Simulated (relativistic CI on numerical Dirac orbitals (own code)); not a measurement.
# At+: what numerical and physical settings do to a radial Dirac CI calculation

Reference input:

```
atom At  Z=85  charge=1  electrons=84
nucleus A=210  rms_radius_fm=5.5391
hamiltonian dirac-coulomb  breit=on  qed=on  c_scale=1
orbitals kli  potential=per-configuration
slater_scale 1
correlation none
mixing on
grid step=0.0125 r_max=161.8
scf mixing=0.4 start=green max_iterations=150 tolerance=2e-08 node_fill=0.05
configurations
  [Xe] 4f14 5d10 6s2 6p4
  [Xe] 4f14 5d10 6s2 6p3 6d
  [Xe] 4f14 5d10 6s 6p5
  [Xe] 4f14 5d10 6s2 6p3 7s
  [Xe] 4f14 5d10 6s2 6p2 6d2
end
```

Computed lowest total energy -22861.76040 Ha, first excitation 10308.0 cm⁻¹, 62 SCF steps. Runs with settings changed; * marks those that are bad on purpose (the QED terms keep the true α when c is scaled):

| Changed | Outcome | Lowest level | ΔE (Ha) | First excitation (cm⁻¹) | SCF steps | Message |
| --- | --- | --- | --- | --- | --- | --- |
| SCF mixing 0.2, SCF tolerance 1e-10, Slater scale 0.5 | converged | 6s²6p⁴ ³P2 | 0.0133 | 5896.8 | 103 |  |
| speed of light × 10 | converged | 6s²6p⁴ ³P2 | 1590 | 128.9 | 60 |  |
| QED terms off, Slater scale 0.5 | converged | 6s²6p⁴ ³P2 | -19.5 | 5896.6 | 62 |  |
| SCF tolerance 1e-14 * | not converged |  |  |  | 160 | SCF of 1s2 2s2 2p6 3s2 3p6 3d10 4s2 4p6 4d10 4f14 5s2 5p6 5d10 6s2 6p3 6d did not converge |
| charge 3 * | refused |  |  |  | 0 | configuration [Xe] 4f14 5d10 6s2 6p4 has 84 electrons, the ion has 82 |

With so few configurations and no correlation, terms lie too far apart (by 10 to 50 % near neutrality), their order can be wrong, and levels of other configurations are missing.
